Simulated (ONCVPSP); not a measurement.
## Wu-Cohen ONCV dataset for neodymium, fully relativistic all-electron reference.

Nd (Z = 60), optimised norm-conserving Vanderbilt (ONCV), made with ONCVPSP 4.0.1 (Wu-Cohen, fully relativistic). Core [Kr] 4d10 4f3, reference 5s2 5p6 5d1 6s2. Waves: 5s+6s: rc 2.65 bohr, ncon 4, nbas 7, qcut 5.5 1/bohr, 2 projectors; 5p: rc 2.55 bohr, ncon 4, nbas 9, qcut 6.4 1/bohr, 3 projectors, debl 0.3 Ha; 5d: rc 3.90 bohr, ncon 5, nbas 10, qcut 3.2 1/bohr, 2 projectors, debl 3.5 Ha. Local part: polynomial inside 1.75 bohr (lpopt 5, dvloc0 4 Ha). Core correction: none.

Open shells are filled in proportion to 2j + 1.

In the p channel the program set the typed energies aside and used -0.870, 0.250, 0.550 Ha (j = l + 1/2; the other j can differ).

All-electron outer shells of the reference configuration (Wu-Cohen, scalar-relativistic, ld1.x):

```
shell  level (eV)  outermost node (bohr)  outermost maximum (bohr)
   5s      -43.71                   0.72                      1.31
   5p      -24.66                   0.77                      1.46
   4f       -6.93                      –                      0.65
   6s       -3.90                   1.74                      3.60
   5d       -2.94                   0.87                      2.08
```

Results:

* Cutoffs needed: 8.9 Ha and 13 Ha (the cutoffs (Ha) at which the residual kinetic energy of the hardest occupied pseudo-wave falls to 1 and 0.1 mHa per electron) The cutoffs count occupied waves only; projector 2 of the d channel, the hardest unoccupied one, needs 30 Ha at the loose tolerance.
* Ghost test: ghosts flagged at negative energy: d5/2 at -67.2 eV; no localised positive-energy state flagged; a true bound ghost makes a file unfit for plane-wave use
* Largest excitation error: -93 meV (all-electron minus pseudo) for 5s2 5p6 5d1 6s0, out of 4 test configurations

Generation and tests took about 7.3 s on one core of a shared server CPU.
